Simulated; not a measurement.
A structure relaxed at PBE-D4/def2-SVP, charge 0, singlet:

```xyz
30

C    -1.1896    2.7237   -1.9919
C     2.1802    0.2864   -1.0126
C    -0.2676   -0.4784   -2.3293
C     0.1923   -1.2073    0.4419
C    -0.1948   -0.9774    1.7761
C    -0.2970   -2.0476    2.6780
C    -0.0153   -3.3557    2.2576
C     0.3757   -3.5925    0.9295
C     0.4805   -2.5256    0.0267
C    -1.5373    4.0158    0.5878
C     1.0786    3.2369   -0.1304
C    -2.3509    1.3053    0.3552
O    -1.4421    2.9233   -3.1129
O    -2.0204    4.9840    1.0129
O     2.1425    3.6993   -0.0822
O    -3.2595    0.6577    0.6759
P     0.3580    0.2050   -0.7340
Re   -0.7157    2.3627   -0.0962
H    -0.2180    1.9930    1.5498
H     2.5800   -0.7055   -1.3018
H     2.3961    1.0238   -1.8103
H     2.6715    0.6199   -0.0786
H    -0.1411    0.2930   -3.1133
H     0.2661   -1.3988   -2.6363
H    -1.3483   -0.6954   -2.2250
H    -0.4095    0.0534    2.0980
H    -0.6026   -1.8543    3.7175
H    -0.1007   -4.1950    2.9645
H     0.5991   -4.6165    0.5930
H     0.7898   -2.7330   -1.0094
```

(1) Give its formula, name or SMILES.

(2) Summarise the bond lengths by kind (pairs closer than 1.2 times the sum of covalent radii, bridged metal pairs left out).

Answers

(1) cis-ReH(CO)4(PMe2Ph) (C₁₂H₁₂O₄PRe).

(2) 6 × C–C 1.40 to 1.41 Å; 4 × C–Re 1.97 to 2.00 Å; 4 × C–O 1.16 to 1.17 Å; 3 × C–P 1.84 to 1.85 Å; 1 × P–Re 2.49 Å; 11 × C–H 1.10 to 1.11 Å; 1 × H–Re 1.76 Å. The metal has 6 neighbours: C 1.99 Å, C 1.97 Å, C 2.00 Å, C 2.00 Å, P 2.49 Å, H 1.76 Å.

In the def2 sets Re takes a core potential; there is no spin–orbit coupling. The restricted singlet is unstable towards broken spin symmetry in Hartree–Fock (as tested in another run); at PBE-D4/def2-SVP this wasn't settled.

Time and hardware: the PBE-D4/def2-SVP relaxation behind this (30 atoms in its input) took 70 s of wall time on one NVIDIA H100 GPU, with 2 threads of AMD EPYC 7R13. The command was `dft run in.yaml --threads 2 --pin off --events-out ev --progress --plain --max-ram 32768MiB --backend cuda --devices 0, --max-vram 18GiB`. The host and GPU were shared, so the time is rough. The program was a development build.
